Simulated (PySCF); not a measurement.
C$_{7}$H$_{15}$, charge +1, singlet, geometry from GFN2-xTB (a state made from the parent by changing its charge). Base run: MP2/STO-3G in PySCF.

Here is a job for PySCF.
```python
from pyscf import gto, scf, mp

mol = gto.M(
    atom='''
C     3.474209    0.403589    0.073672
C     2.176338   -0.207391   -0.431003
C     1.073349   -0.142870    0.645131
C    -0.132206   -0.868273    0.377157
C    -1.449952   -0.417704    0.693344
C    -1.881565    0.236072   -0.687774
C    -3.305219    0.746197   -0.541357
H     3.885700   -0.169066    0.900778
H     3.323034    1.429202    0.400547
H     4.208222    0.412304   -0.727173
H     1.827867    0.348381   -1.303439
H     2.344375   -1.241541   -0.733475
H     1.489605   -0.691360    1.512766
H     0.894021    0.878642    0.993261
H    -0.038680   -1.789121   -0.193796
H    -1.490567    0.352939    1.461501
H    -2.158761   -1.220437    0.890888
H    -1.208321    1.059544   -0.922677
H    -1.829753   -0.507159   -1.482412
H    -3.384507    1.491218    0.245281
H    -3.591382    1.210642   -1.483760
H    -4.000571   -0.061908   -0.333311
''',
    basis='sto-3g',
    charge=1,
    spin=0,
    verbose=4,
)

mf = scf.RHF(mol)
mf.kernel()

pt = mp.MP2(mf)
pt.kernel()
print('E(MP2) = %.10f' % pt.e_tot)
```

The base run was repeated with changes; each row names its change, and settings that it needs were set with it.

```tsv
change	ΔE vs base (kcal/mol)	SCF-reference <S^2>	SCF cycles	outcome
base	0.000	0.000	10	converged
charge = 1; multiplicity = 3	117.1	2.021	21	converged
charge = 2; multiplicity = 2	352.7	0.829	27	converged
charge = 1; multiplicity = 5	-	-	50	not converged
charge = 0; multiplicity = 2	-104.5	0.766	12	converged
reference = unrestricted	0.000	0.000	11	converged
charge = 2; multiplicity = 4	?	?	33	converged
charge = 3; multiplicity = 1	?	0.000	28	converged
```

### Question
What belongs in the gaps?

### Answer

- charge = 2; multiplicity = 4, ΔE vs base (kcal/mol): 457.1
- charge = 2; multiplicity = 4, SCF-reference <S^2>: 3.780
- charge = 3; multiplicity = 1, ΔE vs base (kcal/mol): 806.8

Open shells are given as the SCF converged; they aren't shown to be the lowest states, and a large step between rows can be another state.

All states are at the same geometry, so the differences are vertical. Another spin state of an ion may lie lower. Anions depend strongly on diffuse functions, and one that lies above the neutral species isn't bound at this level. A row whose <S^2> is well above S(S+1) is a mixture of spin states.
